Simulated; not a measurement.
Program: an electronic-structure code.

Input file:

```yaml
crystal:
  periodic: [false, false, false]
  atoms:
    - { symbol: Si, position_ang: [0.079742, -0.000363, 0.005325] }
    - { symbol: H, position_ang: [0.033015, 0.330769, 1.442002] }
    - { symbol: "N", position_ang: [1.680585, -0.074634, -0.541755] }
    - { symbol: H, position_ang: [1.933805, -0.431581, -1.455478] }
    - { symbol: H, position_ang: [2.400445, 0.51666, -0.145357] }
    - { symbol: F, position_ang: [-0.842949, 1.073561, -0.777012] }
    - { symbol: F, position_ang: [-0.634143, -1.414414, -0.297925] }
basis:
  gaussian: { orbitals: def2-SVP }
hamiltonian:
  xc: pbe0
  dispersion: d4
md:
  timestep: 1.0
  n_steps: 25
  ensemble: nvt_nose_hoover
  temperature: 400.0
  initial_velocities: maxwell_boltzmann
  seed: 743245
  nose_hoover: { tau: 20.0, chain_length: 1 }
  masses: [{ species: H, mass: 10.0 }]
  dt: 0.5
```

Run as:

```bash
$ dft run input.yaml --threads 1 --pin off --max-ram 2048MiB --backend cpu --events-out ev --progress --plain --runs-dir out
```

Question: Does this input run?

Answer: The program refused the input.

```
Error: YAML parse error: error: line 25 column 3: unknown field `dt`, expected one of timestep, n_steps, ensemble, temperature, temperature_schedule, friction, pressure, stress_2d, fix_cell, beads, quantum_up_to, nose_hoover, initial_velocities, initial_site_velocities, seed, constraints, density_extrapolation, masses
  --> <input>:25:3
   |
23 |   nose_hoover: { tau: 20.0, chain_length: 1 }
24 |   masses: [{ species: H, mass: 10.0 }]
25 |   dt: 0.5
   |   ^ unknown field `dt`, expected one of timestep, n_steps, ensemble, temperature, temperature_schedule, friction, pressure, stress_2d, fix_cell, beads, quantum_up_to, nose_hoover, initial_velocities, initial_site_velocities, seed, constraints, density_extrapolation, masses
```

Timing: the PBE0-D4/def2-SVP dynamics run behind this (7 atoms in its input) lasted 0.02 s of wall time on one thread of Arm Neoverse V2. The host was shared, so the time is rough. The program was a development build.
